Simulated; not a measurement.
Reactions of C2H6F2OSi2 (`C=C[SiH2]O[SiH](F)F`).

Isolated molecules relaxed with PBE0-D4/def2-TZVP; ΔE leaves out vibrations. CCSD(T)/CBS adds triple-zeta CCSD(T) − MP2 to the extrapolated MP2 energy (def2 sets, frozen cores). This one scheme is used for every species. Functionals use def2-TZVPP. For Br, Ge outer-core shells are correlated without core-valence functions, which leaves a few kJ/mol of doubt a bond. Scalar relativity is left out up to krypton. One conformer a species, not always the lowest.

| reaction | HF/CBS(def2) (kJ/mol) | ωB97M-V (kJ/mol) | B2PLYP (kJ/mol) | CCSD(T)/CBS(def2) (kJ/mol) |
| --- | --- | --- | --- | --- |
| `C=C[SiH2]O[SiH](F)F` + `F[SiH](F)[S][GeH3]` → `C=C[SiH2]S[SiH](F)F` + `F[SiH](F)[O][GeH3]` | 62 | 53 | 55 | 54 |
| `C=C[SiH2]O[SiH](F)F` + `[AlH2][SH]` → `C=C[SiH2][S][AlH2]` + `O[SiH](F)F` | 74 | 45 | 51 | 44 |
| `C=C[SiH2]O[SiH](F)F` + HBr → `C=C[SiH2]Br` + `O[SiH](F)F` | 25 | 14 | 15 | 13 |
| `C=C[SiH2]O[SiH](F)F` + H₂ → `F[SiH2]F` + `C=C[SiH2]O` | 124 | 126 | 122 | 128 |

Largest T1 diagnostic: 0.012, for `C=C[SiH2]S[SiH](F)F`.

Wall times of runs on species here: PBE0-D4/def2-TZVP vibrational analysis (8 runs), 0.15 s to 4 min each. They ran on 2 to 4 threads of various AMD EPYC, Arm Neoverse and Intel Xeon processors (where recorded). Some shared hosts; development build.
